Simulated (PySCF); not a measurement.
A GIAO shielding run with PySCF 2.14 (density fitting, non-relativistic, gas phase) on SMILES CCSC[SiH2]C(F)F, C4H10F2SSi:

```
$ OMP_NUM_THREADS=1 python probes_run.py task.json out

{"job": {"kind": "nmr", "xc": "PBE0", "basis": "pcSseg-1"}, "charge": 0, "multiplicity": 1}
C      3.002575     0.003678    -0.237408
C      2.280446    -0.796273     0.829389
S      0.818312     0.068221     1.510947
C     -0.329116    -0.074128     0.097907
Si    -2.035614     0.565627     0.622413
C     -3.164355     0.378119    -0.944083
F     -3.208921    -0.921939    -1.352394
F     -2.650232     1.080922    -1.993169
H      3.912917    -0.514550    -0.532975
H      2.380290     0.130449    -1.120496
H      3.268256     0.986480     0.145054
H      2.923523    -0.957044     1.694051
H      1.942856    -1.761953     0.451417
H      0.076021     0.507184    -0.730761
H     -0.365705    -1.125068    -0.192637
H     -2.640271    -0.262314     1.663749
H     -2.016329     1.991194     0.943346
H     -4.203413     0.707711    -0.819298
```

Hardware: 1 thread of an Arm Neoverse V1, shared host. The job also computes population analyses, field gradients.

Q: How large is the calculation?

A: 82 electrons, 200 basis functions and 1084 auxiliary functions.

Q: How long does it take, and how much memory does it need?

A: 44 s of wall time, with 12 SCF cycles and 5 response iterations; peak memory 0.92 GiB. Times on a shared host scatter by some tens of per cent.
